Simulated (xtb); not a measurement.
C2H4BFO2, SMILES O[C@@H]1COB1F. All values are semi-empirical tight-binding results from xtb (GFN2-xTB unless named), good for trends rather than for accurate numbers. Geometry: GFN2-xTB. The structure was generated by enumeration; whether it is a known compound was not checked. One conformer was computed; it need not be the lowest.

Optimised geometry:

```xyz
10

O      1.6543    -1.1541    -0.0329
C      0.3720    -0.7506     0.3740
C     -0.8030    -0.9868    -0.6224
O     -1.2371     0.3854    -0.5548
B     -0.2155     0.7435     0.2628
F      0.0309     1.9611     0.6976
H      1.9356    -0.6345    -0.7936
H      0.1955    -1.2655     1.3216
H     -0.4889    -1.2353    -1.6364
H     -1.5938    -1.6580    -0.2909
```

Computed properties:
```json
{
  "orbital_gap": "5.26 eV",
  "dipole_moment": "1.64 D",
  "zero_point_energy": "42.7 kcal/mol",
  "G − E(el) at 298.15 K (modified RRHO)": "24.2 kcal/mol",
  "static polarisability (D4 model)": "43.8 bohr³",
  "solvation energy, GFN2-xTB/ALPB(water)": "-4.8 kcal/mol",
  "solvation energy, GFN2-xTB/ALPB(ch2cl2)": "-5.3 kcal/mol"
}
```

Computed IR lines (harmonic; lines under 4 % of the strongest left out, lines within 3 cm⁻¹ merged):
ν (cm⁻¹): 329 (m), 433 (w), 583 (w), 767 (w), 986 (w), 1021 (w), 1102 (m), 1107 (w), 1129 (m), 1154 (w), 1252 (w), 1337 (m), 1393 (vs), 1456 (w), 2984 (w), 2992 (w) (against the strongest line: vs over 80 %, s over 45 %, m over 15 %, w over 4 %, vw less)

Computed atomic charges and the Wiberg bond orders between heavy atoms:
charges (e) O1 -0.42, C2 0.01, C3 0.04, O4 -0.33, B5 0.48, F6 -0.25, H7 0.29, H8 0.06, H9 0.06, H10 0.06. Bond orders O1–C2 1.01, C2–C3 0.96, C3–O4 0.95, C2–B5 0.94, O4–B5 1.23, B5–F6 1.07.
